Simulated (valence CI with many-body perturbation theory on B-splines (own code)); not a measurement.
# Hs43+: key properties

Calculated by relativistic CI+MBPT: five valence electrons over a frozen Dirac-Fock core [Kr] 4d10 4f14, a basis of 9 s, 9 p, 8 d, 6 f, 3 g, 1 h functions for each j, with the one-electron correlation potential Σ1, the two-electron term Σ2, the three-electron term Σ3, Breit, model QED; selected CI, second order for the rest, scaled by the run's own slope (own B-spline code, finite nucleus).

No measured spectrum was set against this ion. As an estimate, large intervals hold to a few tenths of a per cent, small ones and those within an open d or f shell to about a per cent. The list stops below the first excitations out of the core. The start configuration was taken from a lighter ion of the sequence.

Levels are named by their leading jj configuration (3d3/2^4 stands for four electrons in 3d with j = 3/2), which in mixed levels can hold well under half, so a name can repeat and another be missing.

Rates and lifetimes use the calculated energies. Strong lines usually hold to 10 to 20 %, long lifetimes can be off by a factor of two.

**Question.** What is the ground level?

**Answer.** (5s^2 5p1/2^2 5p3/2) J=3/2, composition 49 % 5s2 5p3 2P° + 27 % 5s2 5p3 2D° + 24 % 5s2 5p3 4S°, g = 1.341.

**Question.** Among levels below 2699300 cm⁻¹, which E1 lines absorb most strongly from the ground level?

**Answer.** to (5s 5p1/2^2 5p3/2^2) J=3/2 at 3.873 nm, f = 0.602; to (5s^2 5p1/2^2 5d5/2) J=5/2 at 6.265 nm, f = 0.578; to (5s 5p1/2^2 5p3/2^2) J=5/2 at 4.041 nm, f = 0.199.

**Question.** Where does the other parity begin?

**Answer.** At (5s^2 5p1/2^2 5d3/2) J=3/2, 1261200 cm⁻¹.

**Question.** How well does LS coupling describe the low levels?

**Answer.** Among the lowest 9 levels the leading LS term, summed over configurations, holds 63 % on average. For single configurations the figures are 62 % in LS and 98 % in jj coupling. Terms mix most in the J = 5/2 level at 1596200 cm⁻¹, where the leading one holds 35 %.

**Question.** What is the ionisation energy?

**Answer.** 1710.4 eV.

Cost: the run behind this took 1.8 min of wall time on one thread of Arm Neoverse V1. The host was shared, so the time is rough.
